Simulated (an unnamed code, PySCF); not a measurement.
Lewis adduct: BGeH5 (SMILES [BH2][GeH3]) (first 7 atoms) with H2O (SMILES O); geometry from B3LYP-D3(BJ)/def2-TZVP, rigid monomers moved along the line of their centres of mass till B1···O8 is 1.58 Å.
(charge 0, multiplicity 1):
| atom | x (Å) | y (Å) | z (Å) |
|---|---|---|---|
| B | 1.2228 | 0.2876 | 0.8022 |
| Ge | -0.6192 | -0.0185 | -0.1290 |
| H | 2.0332 | -0.5662 | 0.5876 |
| H | 1.6274 | 1.4131 | 0.7644 |
| H | -0.5644 | 0.0266 | -1.6702 |
| H | -1.2459 | -1.3967 | 0.2370 |
| H | -1.7065 | 1.0102 | 0.2943 |
| O | 0.8655 | 0.0780 | 2.3234 |
| H | 0.4945 | -0.7984 | 2.4988 |
| H | 0.2299 | 0.7330 | 2.6443 |

Monomers are frozen at their geometry in the pair; levels with a basis set take the counterpoise correction.

Frozen-core correlation. Filled d and f shells under p-block atoms count as core. CBS: X⁻³ extrapolation of the correlation energy, Hartree–Fock from the larger set.

Run with the unnamed code (Gaussian basis) for Hartree–Fock, density functionals and correlated methods; PySCF for the dispersion terms.

PBE/def2-TZVPPD gives -24.24 kcal/mol for the interaction energy.

Question: How do the other levels lie against it? Give each less PBE: PBE-D3(BJ)/def2-TZVPPD, r2SCAN/def2-TZVPPD, B3LYP/def2-TZVPPD, wB97M-V/def2-TZVPPD, MP2/CBS(aug-cc-pVDZ, aug-cc-pVTZ), MP2/CBS(aug-cc-pVDZ, aug-cc-pVTZ) + ΔCCSD(T)/aug-cc-pVDZ.

Answer: PBE-D3(BJ)/def2-TZVPPD -1.43; r2SCAN/def2-TZVPPD -1.44; B3LYP/def2-TZVPPD 4.26; wB97M-V/def2-TZVPPD -0.44; MP2/CBS(aug-cc-pVDZ, aug-cc-pVTZ) 0.55; MP2/CBS(aug-cc-pVDZ, aug-cc-pVTZ) + ΔCCSD(T)/aug-cc-pVDZ 2.24 kcal/mol. 3 of 6 lie above PBE; the widest gap is to B3LYP/def2-TZVPPD.

The unnamed code is a quantum-chemistry and plane-wave program.
